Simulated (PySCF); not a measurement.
## Löwdin shares of the frontier orbitals

W(py)(CO)5, C10H5NO5W (singlet state).
Structure used (PBE0-D3(BJ)/def2-SVP), in Å, numbered top down from 1:
```xyz
22
C10H5NO5W angstrom
W     -0.0160    0.0037   -1.6949
N     -0.0035   -0.0045    0.6026
C      0.7736   -0.8579    1.2879
C      0.8123   -0.8965    2.6758
C      0.0132   -0.0145    3.3978
C     -0.7945    0.8723    2.6913
C     -0.7725    0.8441    1.3029
H      1.3882   -1.5357    0.6917
H      1.4654   -1.6141    3.1749
H      0.0195   -0.0183    4.4900
H     -1.4417    1.5861    3.2034
H     -1.3944    1.5259    0.7189
C     -0.0259    0.0104   -3.6939
O     -0.0321    0.0148   -4.8461
C      2.0434    0.0197   -1.7262
O      3.1894    0.0268   -1.7702
C     -2.0752   -0.0096   -1.7119
O     -3.2214   -0.0120   -1.7488
C     -0.0300    2.0620   -1.7245
O     -0.0498    3.2080   -1.7690
C     -0.0102   -2.0548   -1.7312
O     -0.0018   -3.2009   -1.7774
```

Theory: PySCF, TDDFT CAM-B3LYP/def2-SVPD, vertical, gas phase, core orbitals frozen in the response, def2 core potentials past Kr. Spin–orbit coupling is left out.

Frontier orbitals with the atoms that hold most of them (Löwdin shares over 4%, at most four atoms; ? is withheld):

```
orbital  ε (eV)                               atoms
 HOMO-3  -10.02      C7 21%, C3 21%, C6 20%, C4 20%
 HOMO-2   -7.55      W1 47%, C21 7%, C15 7%, C19 7%
 HOMO-1   -7.18                                   ?
   HOMO       ?      W1 48%, C13 9%, O14 8%, C17 5%
   LUMO   -1.15                                   ?
 LUMO+1   -0.84  C21 11%, C19 11%, C15 11%, C17 11%
 LUMO+2   -0.61      C6 16%, C4 16%, C3 15%, C7 15%
```

Give the leading atoms of the HOMO-1.

W1 (bonded to 5 C and N) 50%; C13 (bonded to O and W) 9%; O14 (bonded to C) 8%; C19 (bonded to O and W) 5%. By element: tungsten 50%, carbon 14% or more, oxygen 8% or more.

Which atoms hold the LUMO, and with what shares?

C5 (bonded to 2 C and H) 23%; N2 (bonded to 2 C and W) 22%; C7 (bonded to C, N and H) 12%; C3 (bonded to C, N and H) 11%. By element: carbon 46% or more, nitrogen 22%.

What is the HOMO energy, and the HOMO–LUMO gap?

ε(HOMO) = -7.08 eV; the gap is 5.92 eV (0.2177 hartree).

The HOMO–LUMO gap is 5.92 eV. Where does the response calculation put the lowest singlet, and from which orbitals?

S1 is at 3.05 eV (f = 0.015), 2.88 eV below the gap, made of HOMO→LUMO+1 (86%), HOMO-2→LUMO+4 (12%). Its leading pair isn't HOMO and LUMO; the energies of that pair differ by 6.24 eV. 

One configuration dominates each of S1, S2 and S3. Which, and how do the shares of the two leading atoms of either orbital change from the occupied to the empty one?

- S1 (3.05 eV, f 0.015), HOMO→LUMO+1 (86%): W1 48% → at most 11%, C13 9% → at most 11%, C21 at most 5% → 11%, C19 at most 5% → 11%; the Löwdin share of tungsten is 48% in HOMO and at most 11% in LUMO+1
- S2 (3.11 eV, f 0.014), HOMO-1→LUMO+1 (85%): W1 50% → at most 11%, C13 9% → at most 11%, C21 at most 5% → 11%, C19 5% → 11%; the Löwdin share of tungsten is 50% in HOMO-1 and at most 11% in LUMO+1
- S3 (3.14 eV, f 0.0012), HOMO-2→LUMO+1 (85%): W1 47% → at most 11%, C21 7% → 11%, C19 7% → 11%; the Löwdin share of tungsten is 47% in HOMO-2 and at most 11% in LUMO+1

Cost: the TDDFT CAM-B3LYP/def2-SVPD run behind this (22 atoms in its input) took 2.9 min (wall time) on 2 threads of Intel Xeon 6975P-C, with a peak memory of 4.1 GiB. The host was shared, so the time is rough.
